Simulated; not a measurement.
C5H7CuN2⁺, that is Cu(py)(NH2) with one electron fewer. Charge 1, multiplicity 2. Geometry B3LYP-D4/def2-SVP, that of the neutral singlet; atoms count from 1.

```xyz
15

Cu   -0.977   -1.637    1.017
N    -0.092   -0.177    0.147
C    -0.634    1.058    0.144
C    -0.025    2.143   -0.479
C     1.196    1.953   -1.129
C     1.760    0.676   -1.126
C     1.088   -0.358   -0.480
H    -1.590    1.168    0.661
H    -0.507    3.122   -0.451
H     1.700    2.785   -1.627
H     2.714    0.475   -1.619
H     1.497   -1.370   -0.458
N    -1.763   -3.001    1.942
H    -2.785   -2.924    1.947
H    -1.582   -3.913    1.511
```

Question: Estimate the Mulliken populations from the PBE0/def2-TZVP orbitals of the program.

Answer: 
```tsv
atom	charge (e)	spin (α − β)	d electrons
Cu1	0.14	0.27	9.68
N2	-0.01	-0.02	–
C3	0.00	0.00	–
C4	-0.10	0.00	–
C5	-0.09	0.01	–
C6	-0.10	0.00	–
C7	0.00	0.00	–
H8	0.17	0.00	–
H9	0.18	0.00	–
H10	0.18	0.00	–
H11	0.18	0.00	–
H12	0.17	0.00	–
N13	-0.30	0.78	–
H14	0.29	-0.02	–
H15	0.29	-0.02	–
```
Mulliken values depend strongly on the basis.

Question: Where does the spin sit?

Answer: Summed by element: Cu 0.27, N 0.76, C 0.01, H -0.04, of 1 unpaired in all. Largest on single atoms: N13 0.78, Cu1 0.27, H15 -0.02.

Question: And the Mayer bond orders between heavy atoms (over 0.3)?

Answer: Cu1–N2 0.76 (1.92 Å); Cu1–N13 1.08 (1.83 Å); N2–C3 1.32 (1.35 Å); N2–C7 1.32 (1.35 Å); C3–C4 1.48 (1.39 Å); C4–C5 1.45 (1.40 Å); C5–C6 1.45 (1.40 Å); C6–C7 1.48 (1.39 Å).
